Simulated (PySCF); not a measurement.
**AtCl: frontier orbitals**

r²SCAN at R = 2.465 Å; basis At def2-SVP with ECP60, Cl def2-SVP; scalar-relativistic core potentials; PySCF 2.14. State: ¹Σ⁺ (singlet), closed shell. Only the outer orbitals are listed, counted within each symmetry, core potentials removing the inner ones.

| orbital | occ. | ε (eV) | on At (%) | main shells (%) |
| --- | --- | --- | --- | --- |
| 7σ | 2 | -22.00 | 42 | 56 Cl s, 40 At s |
| 8σ | 2 | -19.49 | 59 | 58 At s, 41 Cl s |
| 9σ | 2 | -10.55 | 37 | 61 Cl p, 34 At p |
| 4π | 2 | -8.65 | 28 | 72 Cl p, 27 At p |
| 4π | 2 | -8.65 | 28 | 72 Cl p, 27 At p |
| 5π | 2 | -6.63 | 73 | 73 At p, 27 Cl p |
| 5π | 2 | -6.63 | 73 | 73 At p, 27 Cl p |
| 10σ | 0 | -4.58 | 66 | 62 At p, 34 Cl p |
| 11σ | 0 | 6.07 | 98 | 86 At s, 12 At d |
| 12σ | 0 | 7.87 | 91 | 62 At p, 27 At d |

Q: Which are the highest filled and the lowest empty level, where do they sit, and how wide is the gap?

A: Highest filled 5π at -6.63 eV (in %: 73 At p, 27 Cl p); lowest empty 10σ at -4.58 eV (in %: 62 At p, 34 Cl p); the gap at r²SCAN is 2.05 eV.

```
bond order (Mayer)                               : 1.02
⟨S²⟩                                             : 0.000
charge on At (Mulliken, basis-dependent)         : 0.21
charge on At (Löwdin, basis-dependent)           : 0.13
dipole moment (positive dipole means At(−)Cl(+)) : -2.05 D
```

These are scalar-relativistic numbers at best; spin–orbit coupling would shift them, the dissociation energy most.
